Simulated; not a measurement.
Valence configurations of Es+ (all share [Rn]). Method: Dirac Kohn-Sham, LDA (Slater exchange, Perdew-Wang correlation), spin-unpolarised, spherical densities, finite nucleus; open shells fill j = l - 1/2 first; Fermi nuclear charge, rms radius 5.85 fm (estimated from 0.836 A^(1/3) + 0.57 fm); computed with a radial shooting solver on a logarithmic mesh with Libxc functionals. Energies are relative to 5f11 7s1; eigenvalues in eV.

valence,E (eV),e(5f5/2),e(5f7/2),e(6d3/2),e(7p1/2),e(7s1/2)
5f11 7s1,0.000,-12.224,-10.440,-,-,-9.755
5f12,1.000,-7.416,-5.736,-,-,-
5f10 7s2,2.680,-17.852,-15.963,-,-,-11.166
5f11 7p1,3.610,-13.365,-11.578,-,-6.800,-
5f10 6d1 7s1,4.746,-16.320,-14.437,-8.299,-,-10.517
5f9 6d2 7s1,12.348,-20.548,-18.567,-9.469,-,-11.129
5f9 7s2 7p1,14.316,-25.076,-23.079,-,-8.535,-13.100
5f9 7s1 7p2,18.930,-26.085,-24.086,-,-8.994,-13.657
5f8 6d3 7s1,22.999,-24.890,-22.811,-10.580,-,-11.639
5f8 6d3 7p1,27.332,-25.918,-23.837,-11.401,-7.891,-

NIST lists [Rn] 5f11 7s1 as the ground configuration; this level of theory agrees among the configurations tried. The energies are those of spherical spin-averaged densities, not of single terms.

Timing: 10 timed runs behind this needed 0.27 to 0.3 s of wall time each (median 0.28 s), on one thread (processor not recorded).
